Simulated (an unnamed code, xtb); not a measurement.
One start, two levels: H8O3Si3 (intended: SMILES O[Si](O)([SiH3])O[SiH3]), bond Si2-O3 stretched by 0.5 A.

```xyz
14

O      0.5569    -2.3931    -0.7106
Si     0.3760    -0.7448    -0.2666
O      2.3703     0.0619     0.2799
Si    -0.9904    -0.6496     1.5078
O     -0.2928     0.1133    -1.6091
Si    -0.1459     1.8006    -1.2885
H     -0.3504    -2.6806    -0.9849
H      2.6759    -0.5090     1.0291
H     -2.3265    -1.1233     1.1180
H     -0.4561    -1.5085     2.5748
H     -1.0788     0.7328     2.0000
H     -0.7176     2.5498    -2.4170
H      1.2692     2.1818    -1.1581
H     -0.8896     2.1686    -0.0747
```
Charge 0, spin multiplicity 1.

With GFN2-xTB in xtb the first stationary point (very flat minimum (lowest mode 12 cm⁻¹; its symmetry is not resolved)) lies 65.2 kcal/mol below the start; the intended bonds are there; point group C1.

Q: What does PBE0/def2-TZVP, restricted (unnamed code) give from the same start?

A: The same connectivity: the first stationary point (minimum) lies 67.3 kcal/mol below the start; the intended bonds are there; point group C1.
Bond lengths (Å): O1–Si2 1.642, O1–H7 0.958, Si2–O3 1.634, Si2–Si4 2.337, Si2–O5 1.635, O3–H8 0.960, Si4–H9 1.489, Si4–H10 1.487, Si4–H11 1.488, O5–Si6 1.639, Si6–H12 1.483, Si6–H13 1.485, Si6–H14 1.486; angles (°): Si2–O1–H7 117.1, O1–Si2–O3 107.0, O1–Si2–Si4 113.5, O1–Si2–O5 107.2, O3–Si2–Si4 107.2, O3–Si2–O5 112.4, Si4–Si2–O5 109.6, Si2–O3–H8 117.4, Si2–Si4–H9 109.5, Si2–Si4–H10 110.9, Si2–Si4–H11 110.7, H9–Si4–H10 108.6, H9–Si4–H11 108.2, H10–Si4–H11 108.9 (the first ones only).  Bonds are judged by distance (1.2 times the sum of covalent radii, 1.32 for bridging hydrogen, 1.5 where pieces are held stiffly; atoms across a flat four-ring of two O, N, S or halogen bridges, and doubly bridged s-block atoms, are not joined).
